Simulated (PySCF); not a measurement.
All of these have the formula C4H12OSi2. Computed with TDDFT PBE0/def2-SVPD, vertical, gas phase, core orbitals frozen in the response (PySCF). Geometries: GFN2-xTB; one conformer of each isolated species. Triplets are in the Tamm–Dancoff approximation.

Task: Rank by computed lowest triplet energy, highest first.
A. `[SiH2](O[SiH3])[C@H]1[C@@H](C1)C`
B. `C(C(C[SiH3])=O)C[SiH3]`
C. `[SiH3]O[SiH2]C1CCC1`
D. `C=CC[SiH2]CO[SiH3]`
E. `[SiH3]CCO[C@H]1C[SiH2]1`
F. `C[SiH2]CO[C@@H]1C[SiH2]1`

Result: A (6.52 eV), C (6.37 eV), E (4.76 eV), F (4.41 eV), D (4.26 eV), B (4.00 eV).

```csv
SMILES,T1 (eV),α (au),S1 (eV),gap (eV),LUMO (eV),f (S1),S1 mainly
C[C@@H]1C[C@H]1[SiH2]O[SiH3],6.52,99.1,6.72,7.81,0.03,0.012,H→L (93%)
[SiH3]O[SiH2]C1CCC1,6.37,97.9,6.58,7.72,0.05,0.001,H→L (95%)
[SiH3]CCO[C@H]1C[SiH2]1,4.76,107.0,6.17,7.00,0.07,0.167,H→L (87%)
C[SiH2]CO[C@@H]1C[SiH2]1,4.41,109.5,5.63,6.50,0.12,0.129,H→L (88%)
C=CC[SiH2]CO[SiH3],4.26,105.2,6.32,7.12,-0.01,0.035,H→L (83%)
O=C(C[SiH3])CC[SiH3],4.00,105.1,4.50,6.41,-1.00,0.005,H→L (90%)
```

H and L stand for HOMO and LUMO.

Time and hardware: 6 timed runs behind this (TDDFT PBE0/def2-SVPD; inputs of 19 atoms) needed 54 s to 2.6 min of wall time each (median 77 s), on one thread of various Arm Neoverse and Intel Xeon processors (where recorded). Some hosts were shared with other jobs, which can slow a run.
